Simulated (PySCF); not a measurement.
Solvent effects on NMR parameters

Atom-mapped SMILES (the numbers label the heavy atoms): `[CH:1]#[C:2][C@@H:3]([CH3:4])[C@:5]([CH3:6])([S-:7])[CH:8]([F:9])[F:10]`. Each H is labelled by its parent atom.

GIAO PBE0/pcSseg-1 in PySCF 2.14 on one PBE0-D3(BJ)/def2-SVP conformer, non-relativistic, equivalent nuclei averaged. Solvents enter as an IEF-PCM continuum (tetrahydrofuran with ε = 7.4, acetone with ε = 20.5) around the gas-phase geometry. Shifts are referred to TMS, CS2, CFCl3 computed in the same medium.

In tetrahydrofuran, δ in ppm: C8 131.0, C2 96.3, C1 76.0, C5 55.8, C3 33.7, C6 27.6, C4 21.7, S7 -55.7, F9 -116.9, F10 -152.2, H(C8) 6.20, H(C3) 2.42, H(C1) 2.18, H(C4) 1.77. Dipole moment 7.05 D.

Q: How does each δ change in the more polar medium?

A: 
```tsv
atoms	environment	Δδ, acetone
C8	sp3 CH bonded to 2 F	+0.1
C2	alkyne carbon	-0.5
C1	terminal alkyne carbon	+1.0
C5	fully substituted sp3 carbon bonded to S	+0.1
C3	propargylic sp3 CH	+0.2
C6	methyl carbon	+0.1
C4	methyl carbon	0.0
S7	sulfur bonded to C	-7.4
F9	fluorine of a CF2 group	+0.3
F10	fluorine of a CF2 group	-0.2
H(C8)	hydrogen on an sp3 CH bonded to 2 F	0.00
H(C3)	hydrogen on a propargylic sp3 CH	-0.03
H(C1)	hydrogen on a terminal alkyne carbon	+0.12
H(C4)	hydrogen on a methyl carbon	0.00
```

Changes are relative to tetrahydrofuran. The dipole moment becomes 7.38 D in acetone.

Q: Which nuclei move most (in ppm), and what does the model miss?

A: S7 (sulfur bonded to C, -7.4 ppm) in acetone. A continuum only polarises the solute; specific hydrogen bonds, the anisotropy of aromatic solvents and changes of geometry or conformer are outside it, as are counter-ions.

Run times: of two timed runs behind this (PBE0/pcSseg-1 NMR shielding; inputs of 19 atoms), the shorter took 2 min of wall time and the longer 2.1 min, on one thread (processor not recorded).
